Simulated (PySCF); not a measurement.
(Cl2In-mu-NCS)2, C2Cl4In2N2S2.
Geometry (PBE0-D3(BJ)/def2-SVP, Å), atoms numbered from 1 in this order:
```xyz
12
C2Cl4In2N2S2 angstrom
In     1.6140    0.1994    0.4773
Cl     2.3102    2.2780    1.2343
Cl     2.9186   -1.6962    0.1855
N     -0.3270   -0.4186    1.3436
C     -0.6452   -0.6691    2.4954
S     -1.0526   -0.9872    3.9659
In    -1.5200   -0.4682   -0.5206
Cl    -3.2100    1.1179   -0.4911
Cl    -1.6562   -2.6578   -1.2783
N      0.3298    0.4461   -1.3003
C      0.5422    1.0190   -2.3568
S      0.8116    1.7541   -3.7040
```

The closed-shell ground state was solved at several levels (PySCF, density fitting, gas phase). Atoms past krypton carry effective core potentials; spin–orbit coupling is left out.

| level | basis functions | total energy (Eh) | HOMO (eV) | LUMO (eV) | gap (eV) | dipole (D) |
| --- | --- | --- | --- | --- | --- | --- |
| PBE0/def2-SVPD | 306 | -3201.4298 | -8.57 | -3.50 | 5.07 | 0.65 |
| PBE0/pcSseg-1 (def2-TZVP on In) | 312 | -3202.2495 | -8.56 | -3.43 | 5.13 | 0.65 |

**Question.** Estimate the row for B3LYP/pcSseg-1 (def2-TZVP on In), a basis of 312 functions; the other rows only guide the guess.

**Answer.** Total energy -3203.5752 Eh, HOMO -8.27 eV, LUMO -3.60 eV, gap 4.67 eV, dipole 0.65 D.

**Question.** Over all these levels, which gives the widest orbital gap and which the narrowest?

**Answer.** PBE0/pcSseg-1 (def2-TZVP on In) (global hybrid, 25 % exact exchange) has the widest, 5.13 eV, and B3LYP/pcSseg-1 (def2-TZVP on In) (global hybrid, 20 % exact exchange) the narrowest, 4.67 eV. The two share the basis. From the narrowest to the widest the HOMO moves by -0.29 eV and the LUMO by +0.17 eV.

**Question.** How far do the dipole and the HOMO energy spread over the levels?

**Answer.** The dipole runs from 0.65 to 0.65 D (mean 0.65 D) and the HOMO from -8.57 to -8.27 eV.

One conformer stands for the species.

Wall-clock times with 12 atoms in the input: B3LYP/pcSseg-1 In:def2-TZVP NMR shielding, 2.3 min; PBE0/pcSseg-1 In:def2-TZVP NMR shielding, 2.8 min; TDDFT PBE0/def2-SVPD, 14 min. They ran on one thread of Arm Neoverse V1. Each time covers all that its run computed. The hosts were shared with other jobs, which can slow a run.
